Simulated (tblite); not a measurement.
C₆H₁₄P (charge +1).
Atom-mapped SMILES: `[CH2:1]=[CH:2][P@@H+:3]([CH3:4])[CH2:5][CH2:6][CH3:7]` (hydrogens: H8, H9 on C1; H10 on C2; H11 on P3; H12, H13, H14 on C4; H15, H16 on C5; H17, H18 on C6; H19, H20, H21 on C7)

Computed geometry: GFN2-xTB, gas phase.

List the bond lengths, angles and torsions at this level.

| bond | length (Å) |
| --- | --- |
| C1=C2 | 1.326 |
| C2–P3 | 1.792 |
| P3–C4 | 1.805 |
| P3–C5 | 1.819 |
| C5–C6 | 1.531 |
| C6–C7 | 1.522 |
| C1–H8 | 1.079 |
| C1–H9 | 1.078 |
| C2–H10 | 1.084 |
| P3–H11 | 1.377 |
| C4–H12, C4–H13, C4–H14 | 1.090 |
| C5–H15 | 1.096 |
| C5–H16 | 1.095 |
| C6–H17 | 1.091 |
| C6–H18 | 1.091 |
| C7–H19, C7–H20, C7–H21 | 1.089 |

Bonds in one row agree within 0.01 Å and their mean is given. A selection of angles:
| angle | degrees |
| --- | --- |
| C2–C1–H8 | 122.4 |
| C2–C1–H9 | 121.4 |
| H8–C1–H9 | 116.2 |
| C1–C2–P3 | 123.0 |
| C1–C2–H10 | 122.0 |
| P3–C2–H10 | 114.9 |
| C2–P3–C4 | 109.9 |
| C2–P3–C5 | 109.1 |
| C2–P3–H11 | 106.4 |
| C4–P3–C5 | 111.7 |
| C4–P3–H11 | 109.1 |
| C5–P3–H11 | 110.4 |
| P3–C4–H12 | 110.5 |
| H12–C4–H13 | 109.2 |
| P3–C5–C6 | 113.8 |
| P3–C5–H15 | 106.7 |
| P3–C5–H16 | 106.8 |
| C6–C5–H15 | 110.8 |
| C6–C5–H16 | 110.7 |
| H15–C5–H16 | 107.7 |
| C5–C6–C7 | 112.0 |
| C5–C6–H17 | 107.8 |
| C5–C6–H18 | 110.1 |
| C7–C6–H17 | 109.5 |
| C7–C6–H18 | 110.0 |
| H17–C6–H18 | 107.3 |
| C6–C7–H19 | 110.2 |
| C6–C7–H20 | 110.8 |
| H19–C7–H20 | 108.0 |
| H20–C7–H21 | 108.7 |

Dihedral angles: C1–C2–P3–C4 122° (anticlinal); C2–P3–C5–C6 -174° (antiperiplanar); P3–C5–C6–C7 -56° (synclinal).

C1 (terminal =CH2 carbon) is planar (angles 122.4°, 121.4° and 116.2°, sum 360.0°, 0.00 Å off the plane of its three neighbours). The C–C distances run from 1.326 Å (C1=C2, drawn double) to 1.531 Å (C5–C6, drawn single), a spread of 0.205 Å. P3 (phosphonium phosphorus) is tetrahedral (angles from 106.4° to 111.7°). C2 (alkene CH carbon) is planar (angles 123.0°, 122.0° and 114.9°, sum 360.0°, 0.00 Å off the plane of its three neighbours). The 3 C–P bonds span 1.792 Å (C2–P3, drawn single) to 1.819 Å (P3–C5, drawn single), a spread of 0.027 Å. Of the pairs four or more bonds apart, P3···H21 is among the closest relative to their van der Waals radii: 2.81 Å, 94 % of the sum of Bondi's values.

Point group: C1 (no symmetry element, even within 0.4 Å). Its GFN2-xTB frequencies are all real (lowest 52 cm⁻¹). 3 starts were optimised and ended at 0.00, 1.13 and 1.36 kcal/mol (GFN2-xTB); the lowest of these is shown.

One conformer stands for the species.

Wall time of the runs with 21 atoms in the input: GFN2-xTB harmonic vibrations run, 0.78 s; GFN2-xTB geometry optimisation, 0.85 s. They ran on one thread of Arm Neoverse V1. This isn't a like-for-like benchmark. The hosts were shared, so the times are rough.
